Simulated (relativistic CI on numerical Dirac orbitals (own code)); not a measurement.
Electric-dipole transitions in Ac XXXIX

Calculated at this level of theory: Dirac-Coulomb-Breit CI, orbitals from a KLI potential per configuration, QED by a radiative potential, unscaled Slater integrals (own radial code, finite nucleus).

Configurations in the expansion (outside the closed core [Ar] 3d10 4p6 4d10): 4s2 4f5, 4s2 4f4 5s, 4s2 4f4 5p, 4s2 4f3 5s2, 4s2 4f3 5s 5p, 4s 4f6, 4s2 4f3 5p2, 4s2 4f4 6s. Levels of other configurations are missing.

| λ vac (nm) | Lower | Upper | A (s⁻¹) | gf | Branching (%) |
| --- | --- | --- | --- | --- | --- |
| 4.3228 | 4s2 4f5 6H°_9/2 [6] | 4s2 4f4 5s 6I_7/2 [199] | 7.87e+05 | 1.76e-06 | 4.0 |
| 4.4500 | 4s2 4f5 4I°_9/2 [14] | 4s2 4f4 5s 6I_7/2 [199] | 3.36e+05 | 7.98e-07 | 1.7 |
| 4.6405 | 4s2 4f5 4F°_9/2 [49] | 4s2 4f4 5s 6I_7/2 [199] | 2.13e+04 | 5.49e-08 | 0.1 |
| 4.6935 | 4s2 4f5 4H°_7/2 [60] | 4s2 4f4 5s 6I_7/2 [199] | 4.15e+05 | 1.10e-06 | 2.1 |
| 4.8060 | 4s2 4f5 2H°_9/2 [88] | 4s2 4f4 5s 6I_7/2 [199] | 2.71e+04 | 7.52e-08 | 0.1 |
| 4.8849 | 4s2 4f5 2H°_9/2 [107] | 4s2 4f4 5s 6I_7/2 [199] | 1.06e+05 | 3.04e-07 | 0.5 |
| 4.9351 | 4s2 4f5 2H°_11/2 [125] | 4s2 4f4 5s 6I_9/2 [200] | 9.98e+03 | 3.64e-08 | 0.0 |
| 4.9585 | 4s2 4f5 2H°_11/2 [132] | 4s2 4f4 5s 6I_9/2 [200] | 8.83e+04 | 3.25e-07 | 0.2 |
| 5.0989 | 4s2 4f5 2H°_11/2 [159] | 4s2 4f4 5s 6I_9/2 [200] | 1.58e+04 | 6.18e-08 | 0.0 |
| 5.1515 | 4s2 4f5 2H°_11/2 [163] | 4s2 4f4 5s 6I_9/2 [200] | 2.99e+04 | 1.19e-07 | 0.1 |
| 5.4170 | 4s2 4f5 2F°_5/2 [186] | 4s2 4f4 5s 6I_7/2 [199] | 4.72e+04 | 1.66e-07 | 0.2 |

Terms are leading LS components. Brackets give the number of a level in order of energy, since labels repeat. The list gives strong lines, with weight on those to low levels, without lines whose two gauges differ by over a factor of 2.5, among the lowest 200 of 2907 levels, so that lines to higher ones, which can be the strongest, are missing. Levels whose partners in the same complex of configurations lie outside the list can be far off, and so can their lines. Rates are taken at the computed energies, electric ones in the length gauge.

At this charge energies of transitions that change n are usually good to better than 1 %, and those within a shell (Δn = 0) to a few per cent. Terms inside the open d or f shell come out 10 to 20 % too wide with unscaled integrals.

LS names give the leading component of a level, which can be under half, so a name can repeat, a term be missing and a line seem to break the LS rules.

The calculation behind this took 1.8 s (wall time) on one thread (processor not recorded).
